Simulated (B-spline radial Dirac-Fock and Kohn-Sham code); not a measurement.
## Auger decay of the 3p3/2 hole in Pa²⁺

System: the Pa²⁺ ion, configuration [Rn] 5f2 6d1.

Calculated with a radial B-spline solver, using independent-particle rates on relativistic LDA orbitals of the hole state (multipoles up to L = 3, Coulomb Auger matrix elements, transition energies from Dirac-Fock). Kinetic energies are configuration averages from the vacuum level; the two-hole energies are estimated from single-hole states.

| transition | kinetic energy (eV) | width (meV) | share (%) |
| --- | --- | --- | --- |
| M3-M4N6 | 140.5 | 196 | 1.9 |
| M3-M4N7 | 149.0 | 281 | 2.7 |
| M3-M5N6 | 305.5 | 2670 | 25.4 |
| M3-M5N7 | 317.6 | 3250 | 31.0 |
| M3-M4O3 | 330.2 | 132 | 1.3 |
| M3-M5O1 | 380.1 | 292 | 2.8 |
| M3-M5O2 | 445.4 | 305 | 2.9 |
| M3-M5O3 | 497.5 | 325 | 3.1 |
| M3-M5O4 | 597.0 | 106 | 1.0 |
| M3-M5O5 | 605.1 | 156 | 1.5 |
| M3-M5P1 | 656.6 | 57.8 | 0.6 |
| M3-M5P2 | 678.1 | 52.0 | 0.5 |
| M3-M5P3 | 687.7 | 52.8 | 0.5 |
| M3-N1N3 | 1725.2 | 80.8 | 0.8 |
| M3-N2N3 | 1883.5 | 103 | 1.0 |
| M3-N3N3 | 2101.2 | 130 | 1.2 |
| M3-N3N4 | 2361.7 | 196 | 1.9 |
| M3-N3N5 | 2404.8 | 253 | 2.4 |
| M3-N2N7 | 2535.9 | 66.2 | 0.6 |
| M3-N3N6 | 2745.0 | 190 | 1.8 |
| M3-N3N7 | 2756.0 | 218 | 2.1 |
| M3-N4N7 | 3015.0 | 60.7 | 0.6 |
| M3-N6N7 | 3398.4 | 225 | 2.1 |
| M3-N7N7 | 3409.5 | 89.4 | 0.9 |

Coster-Kronig rates are the weakest part of this model and often come out 1.5 to 2.5 times too large. The listed channels hold 91 % of the non-radiative rate. Summed by principal shells, of 10.5 eV in all: MMN 61.0 %, MNN 17.9 %, MMO 14.5 %, MNO 4.0 %, MMP 1.9 %, MNP 0.4 %.
